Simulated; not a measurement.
Relaxation path of [BF3(CH3)]− (start shape: seesaw, trans C/F). Level of theory: PBE-D3(BJ)/def2-TZVPD, restricted.

```xyz
8

B     -0.0862    -0.1494    -0.7468
C     -0.0862    -0.1494     0.8188
H     -1.1137    -0.1494     1.1827
H      0.4275    -1.0392     1.1827
H      0.4275     0.7405     1.1827
F     -0.0862    -0.1494    -2.1265
F      1.2935    -0.1494    -0.7468
F     -0.7761     1.0455    -0.7468
```
Charge -1, spin multiplicity 1.

Energy above the end point at the optimiser's evaluations (trial steps that it rejected included):

(evaluation, kcal/mol): (1, 101.34); (2, 44.31); (3, 22.70); (4, 11.90); (5, 3.44); (6, 0.15); (7, 0.01); (8, 0.00); (9, 0.00); (10, 0.00)

Distances along the way (Å):

```csv
evaluation,B1–C2,B1–F7,B1–F6
1,1.57,1.38,1.38
2,1.63,1.42,1.46
4,1.63,1.44,1.49
6,1.64,1.44,1.45
8,1.63,1.44,1.44
10,1.63,1.44,1.44
```

Outcome: the intended bonds are there, in a shape that is tetrahedral; minimum (C3v).
